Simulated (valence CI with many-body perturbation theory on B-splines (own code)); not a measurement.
Cm XV: electric-dipole lines

Calculated by valence CI with perturbative core correlation (CI+MBPT): four valence electrons over a frozen Dirac-Fock core [Xe] 4f14 5d10, a basis of 7 s, 7 p, 7 d, 7 f, 4 g, 2 h functions for each j, with the one-electron correlation potential Σ1 (screened to all orders), the two-electron term Σ2, the three-electron term Σ3, Breit, model QED; selected single and double excitations, second order for the rest, scaled by the run's own slope (own B-spline code, finite nucleus).

No measured spectrum was set against this ion. As an estimate, terms of the open shell hold to a few per cent of their energy, and close levels can change places; configurations with another count of f electrons can be misplaced by thousands of cm⁻¹. Among the levels kept, up to 290 cm⁻¹ of a level comes from second order outside the variational space, and about a tenth of that is noise between levels of different J, which matters for small intervals.

Lines 151 to 200 of 557 in falling wavelength, among levels below 490310 cm⁻¹, chosen from the strongest by gf and those to the six lowest levels. Wavelengths and rates use the calculated energies, so an error of 3000 cm⁻¹ moves a line at 47.41 nm by 1.4 % and its rate by three times that or more. Electric multipoles are in the length gauge, E1 and E2 with the static RPA response of the core. Weak lines are less certain than strong ones. Lines between different terms over intervals too small for the method are left out, as are lines whose strength nearly cancels. Where a level lies close to another of its J and parity, the split of strength between their lines is uncertain. The highest levels of a list are the least certain.

Levels are named by their leading jj configuration (3d3/2^4 stands for four electrons in 3d with j = 3/2), which in mixed levels can hold well under half, so a name can repeat and another be missing. Letters in brackets count levels of one name in rising energy.

```
λ vac (nm)                           Upper                   Lower   A (s⁻¹)  log gf  Branch %
     47.41  (5f5/2 6s 6p1/2 6p3/2) J=1 [d]  (5f7/2 6s^2 6p3/2) J=2  6.65e+08   -1.17       2.6
     47.35          (5f5/2 6s 6p1/2^2) J=2  (5f5/2 6s^2 6p1/2) J=3  2.33e+09   -0.41      72.0
     47.35          (5f7/2 6s 6p1/2^2) J=4  (5f7/2 6s^2 6p1/2) J=3  1.73e+09   -0.28      52.8
     47.29  (5f5/2 5f7/2 6s 6p1/2) J=3 [c]  (5f5/2 5f7/2 6s^2) J=3  1.60e+08   -1.42       7.8
     47.23          (6s 6p1/2^2 6p3/2) J=2  (6s^2 6p1/2 6p3/2) J=1  1.26e+09   -0.68      39.5
     47.20  (5f7/2 6s 6p1/2 6p3/2) J=3 [b]  (5f7/2 6s^2 6p3/2) J=3  3.37e+08   -1.10       3.2
     47.17      (5f7/2^2 6s 6p1/2) J=4 [b]      (5f7/2^2 6s^2) J=4  1.59e+09   -0.32      78.3
     47.16      (5f5/2^2 5f7/2 6s) J=1 [a]      (5f7/2^2 6s^2) J=0  2.49e+08   -1.60       1.9
     47.13      (5f5/2 5f7/2^2 6s) J=4 [f]  (5f7/2 6s^2 6p3/2) J=3  1.99e+08   -1.22       9.6
     47.05            (5f7/2^3 6s) J=4 [a]  (5f5/2 6s^2 6p3/2) J=4  6.36e+07   -1.72       2.6
     47.03      (5f5/2 5f7/2^2 6s) J=3 [g]  (5f7/2 6s^2 6p3/2) J=3  1.95e+08   -1.35       4.9
     46.93      (5f5/2^2 6s 6p1/2) J=3 [b]      (5f5/2^2 6s^2) J=4  2.56e+07   -2.23       1.5
     46.92      (5f7/2^2 6s 6p1/2) J=5 [b]      (5f7/2^2 6s^2) J=4  8.82e+07   -1.49       4.4
     46.91      (5f7/2^2 6s 6p1/2) J=2 [b]  (5f5/2 5f7/2 6s^2) J=2  5.50e+08   -1.04      38.0
     46.86      (5f7/2^2 6s 6p1/2) J=1 [a]      (5f7/2^2 6s^2) J=2  2.40e+09   -0.63      93.6
     46.81      (5f7/2^2 6s 6p1/2) J=3 [a]      (5f7/2^2 6s^2) J=4  1.69e+09   -0.41      73.8
     46.75      (5f5/2 5f7/2^2 6s) J=3 [e]  (5f5/2 6s^2 6p3/2) J=2  2.97e+08   -1.17       2.1
     46.73  (5f7/2 6s 6p1/2 6p3/2) J=3 [c]  (5f7/2 6s^2 6p3/2) J=2  1.83e+08   -1.38       0.6
     46.72  (5f5/2 5f7/2 6s 6p1/2) J=5 [d]      (5f7/2^2 6s^2) J=6  1.67e+09   -0.22      82.0
     46.61      (5f5/2 5f7/2^2 6s) J=5 [h]  (5f7/2 6s^2 6p3/2) J=5  8.18e+07   -1.53       5.2
     46.55      (5f5/2 5f7/2^2 6s) J=4 [g]  (5f7/2 6s^2 6p3/2) J=3  1.22e+08   -1.45       1.6
     46.50  (5f5/2 6s 6p1/2 6p3/2) J=2 [c]  (5f5/2 6s^2 6p3/2) J=3  1.19e+08   -1.71       5.7
     46.45  (5f5/2 5f7/2 6s 6p1/2) J=1 [c]  (5f5/2 5f7/2 6s^2) J=1  1.53e+09   -0.83      59.3
     46.42  (5f5/2 6s 6p1/2 6p3/2) J=3 [b]  (5f7/2 6s^2 6p3/2) J=4  9.31e+07   -1.68       0.3
     46.41  (5f5/2 5f7/2 6s 6p1/2) J=4 [d]  (5f5/2 5f7/2 6s^2) J=5  1.04e+09   -0.52      46.1
     46.40          (5f5/2 6s 6p1/2^2) J=3  (5f5/2 6s^2 6p1/2) J=3  1.61e+09   -0.44      47.5
     46.39      (5f5/2 5f7/2^2 6s) J=3 [f]  (5f5/2 6s^2 6p3/2) J=2  4.12e+08   -1.03       3.6
     46.36  (5f5/2 5f7/2 6s 6p1/2) J=6 [d]      (5f7/2^2 6s^2) J=6  1.65e+09   -0.16      76.6
     46.28      (5f5/2^2 6s 6p3/2) J=3 [a]  (5f7/2 6s^2 6p3/2) J=2  8.30e+07   -1.73       2.5
     46.28      (5f5/2^2 5f7/2 6s) J=4 [e]  (5f7/2 6s^2 6p3/2) J=4  8.76e+07   -1.60       0.8
     46.18      (5f7/2^2 6s 6p1/2) J=4 [a]  (5f5/2 5f7/2 6s^2) J=5  3.23e+08   -1.03      26.1
     46.15  (5f7/2 6s 6p1/2 6p3/2) J=2 [b]  (5f5/2 6s^2 6p3/2) J=1  4.26e+08   -1.17       3.5
     46.11  (5f5/2 5f7/2 6s 6p1/2) J=6 [c]  (5f5/2 5f7/2 6s^2) J=5  5.12e+07   -1.67       9.9
     46.08  (5f7/2 6s 6p1/2 6p3/2) J=2 [d]  (5f7/2 6s^2 6p3/2) J=2  1.05e+09   -0.78       3.4
     46.02  (5f5/2 5f7/2 6s 6p1/2) J=3 [b]      (5f5/2^2 6s^2) J=2  4.31e+08   -1.02      19.6
     45.99      (5f7/2^2 6s 6p1/2) J=3 [a]  (5f5/2 5f7/2 6s^2) J=2  1.07e+08   -1.63       4.6
     45.89  (5f5/2 5f7/2 6s 6p1/2) J=3 [d]  (5f5/2 5f7/2 6s^2) J=4  3.41e+08   -1.12      15.2
     45.82      (5f5/2 5f7/2^2 6s) J=3 [d]  (5f5/2 6s^2 6p3/2) J=3  8.75e+07   -1.71       4.8
     45.73  (5f5/2 5f7/2 6s 6p1/2) J=1 [c]      (5f5/2^2 6s^2) J=0  5.66e+08   -1.27      21.9
     45.72  (5f5/2 5f7/2 6s 6p1/2) J=3 [d]  (5f5/2 5f7/2 6s^2) J=3  1.65e+08   -1.44       7.4
     45.66          (5f7/2 6s 6p1/2^2) J=3  (5f7/2 6s^2 6p1/2) J=4  2.56e+09   -0.25      61.0
     45.59  (5f7/2 6s 6p1/2 6p3/2) J=3 [d]  (5f7/2 6s^2 6p3/2) J=2  1.27e+09   -0.56       2.7
     45.51      (5f7/2^2 6s 6p1/2) J=2 [a]  (5f5/2 5f7/2 6s^2) J=3  6.37e+08   -1.00      53.7
     45.50  (5f7/2 6s 6p1/2 6p3/2) J=2 [a]  (5f5/2 6s^2 6p3/2) J=3  1.96e+08   -1.52       3.1
     45.48      (5f7/2^2 6s 6p1/2) J=3 [b]      (5f7/2^2 6s^2) J=4  4.51e+08   -1.01      17.5
     45.41  (5f5/2 6s 6p1/2 6p3/2) J=3 [b]  (5f7/2 6s^2 6p3/2) J=3  1.51e+08   -1.48       0.5
     45.35  (5f5/2 5f7/2 6s 6p1/2) J=4 [b]      (5f5/2^2 6s^2) J=4  1.38e+08   -1.42      12.0
     45.27      (5f5/2^2 5f7/2 6s) J=4 [e]  (5f7/2 6s^2 6p3/2) J=3  3.02e+08   -1.08       2.7
     45.27      (5f7/2^2 6s 6p1/2) J=5 [a]  (5f5/2 5f7/2 6s^2) J=4  1.26e+08   -1.37       6.7
     45.25  (5f5/2 6s 6p1/2 6p3/2) J=4 [c]  (5f5/2 6s^2 6p3/2) J=4  1.14e+09   -0.50       4.6
```

Question: How does gf follow from A for the line at 46.50 nm?

Answer: gf = 1.4992 × (2J+1)_upper × A / σ², with σ = 215032 cm⁻¹ and 2J+1 = 5: gf = 0.0193.

Timing: the run behind this took 4.7 min (wall time) on one thread of Intel Xeon at 2.3 GHz. The host was shared with other jobs.
